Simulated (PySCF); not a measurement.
C₂H₆BNO, SMILES NB1CCO1. Heavy atoms are numbered as in [NH2:1][B:2]1[CH2:3][CH2:4][O:5]1. Hydrogens are named by the atom that carries them.

The structure is a stationary point at PBE0-D3(BJ)/def2-SVP. The structure was generated by enumeration, and PubChem lists no compound with its InChIKey, so it may never have been made. Other conformers were not sampled.

Method: PBE/def2-TZVP (PySCF).

ESP charges are fitted to the potential on shells at 1.4 to 2.0 van der Waals radii. Atomic charges (e), one atom of each kind:

| atom | ESP fit | meta-Löwdin | Mulliken | IAO | Löwdin |
|---|---|---|---|---|---|
| N1 (NH2) | -1.27 | -0.47 | -0.45 | … | 0.05 |
| B2 | 0.90 | 0.28 | 0.24 | 0.38 | -0.87 |
| C3 (CH2) | -0.65 | -0.38 | -0.37 | … | -0.19 |
| C4 (CH2) | 0.18 | 0.01 | 0.00 | -0.04 | -0.24 |
| O5 | -0.49 | -0.40 | -0.28 | … | 0.35 |
| H on N1 | 0.45 | 0.25 | 0.23 | 0.28 | 0.18 |
| H on C3 | 0.15 | 0.12 | 0.11 | 0.15 | 0.15 |
| H on C4 | 0.05 | 0.11 | 0.09 | … | 0.12 |

**Question.** Complete the blanks. (The exact figures need the calculation; the answer reports its results.)

**Answer.** 
- N1 (NH2), IAO: -0.58
- C3 (CH2), IAO: -0.47
- O5, IAO: -0.43
- H on C4, IAO: 0.14

Computed Mayer and Wiberg (Löwdin basis) orders of the bonds:
```tsv
bond	Mayer	Wiberg
N1–B2	1.35	1.84
B2–C3	1.02	1.16
C3–C4	1.02	1.18
B2–O5	1.25	1.76
C4–O5	0.97	1.31
```
